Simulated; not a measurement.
All-electron atom: neutral tennessine in [Rn] 5f14 6d10 7s2 7p5 (a chosen configuration; the ground configuration is not known).

All-electron calculation, scalar-relativistic Kohn-Sham, LDA (Slater exchange, VWN5 correlation), spin-polarised, spherical densities, finite nucleus; open shells are filled with parallel spins first (spin-orbit coupling, left out, can overturn this in heavy ions); Fermi nuclear charge, rms radius 6.13 fm (estimated from 0.836 A^(1/3) + 0.57 fm). Program: a radial shooting solver on a logarithmic mesh with Libxc functionals.

Energy parts (eV):
total: -1438487.38
kinetic: 1986954.46
electron-nucleus: -3908332.47
Hartree: 502446.54
exchange-correlation: -19555.91

Orbitals (lengths in bohr, moments of r in powers of bohr; r(90%) holds 90 % of the orbital's charge):
orbital  occ.  eigenvalue (eV)      <r^4>  r(90%)   <1/r>
1s up       1        -217117.1  4.642e-08  0.0173   211.5
1s down     1        -217117.1  4.642e-08  0.0173   211.5
2s up       1        -45239.77  5.459e-06  0.0601   49.85
2s down     1        -45239.76  5.459e-06  0.0601   49.85
2p up       3        -32816.05  7.370e-06  0.0647   33.37
2p down     3        -32816.04  7.370e-06  0.0647   33.37
3s up       1        -12268.56  0.0001971   0.147   17.49
3s down     1        -12268.55  0.0001971   0.147   17.49
3p up       3        -8975.969  0.0003178   0.166   13.09
3p down     3        -8975.962  0.0003178   0.166   13.09
3d up       5        -7162.118  0.0002613   0.159   11.66
3d down     5        -7162.112  0.0002613   0.159   11.66
4s up       1        -3594.970   0.003655   0.303   7.608
4s down     1        -3594.961   0.003655   0.303   7.608
4p up       3        -2531.830   0.006347   0.348   5.982
4p down     3        -2531.821   0.006347   0.348   5.982
4d up       5        -1843.790   0.007755   0.367   5.320
4d down     5        -1843.780   0.007755   0.367   5.320
4f up       7        -1229.139   0.006841   0.358   4.944
4f down     7        -1229.130   0.006841   0.358   4.944
5s up       1        -985.0855    0.05079   0.582   3.627
5s down     1        -985.0702    0.05079   0.582   3.627
5p up       3        -625.7973    0.09763   0.686   2.894
5p down     3        -625.7814    0.09763   0.686   2.894
5d up       5        -370.3948     0.1623   0.781   2.478
5d down     5        -370.3755     0.1623   0.781   2.478
5f up       7        -140.2583     0.3249   0.931   2.067
5f down     7        -140.2336     0.3249   0.931   2.067
6s up       1        -206.5650     0.7773    1.15   1.696
6s down     1        -206.5269     0.7772    1.15   1.696
6p up       3        -103.3680      1.940    1.45   1.300
6p down     3        -103.3223      1.936    1.45   1.300
6d up       5         -31.4093      6.676    1.97  0.9615
6d down     5         -31.2847      6.597    1.97  0.9635
7s up       1         -24.9726      22.50    2.67  0.6926
7s down     1         -24.6492      22.27    2.67  0.6951
7p up       3          -6.5686      136.9    4.21  0.4441
7p down     2          -6.1299      143.4    4.26  0.4424

The highest occupied level is 7p down at -6.130 eV. Summed over all electrons, <r^2> = 97.22 bohr^2, which gives a Langevin (diamagnetic) susceptibility term of -77 x 10^-6 cm^3/mol.

Timing: the calculation behind this took 0.46 s on one thread (processor not recorded).
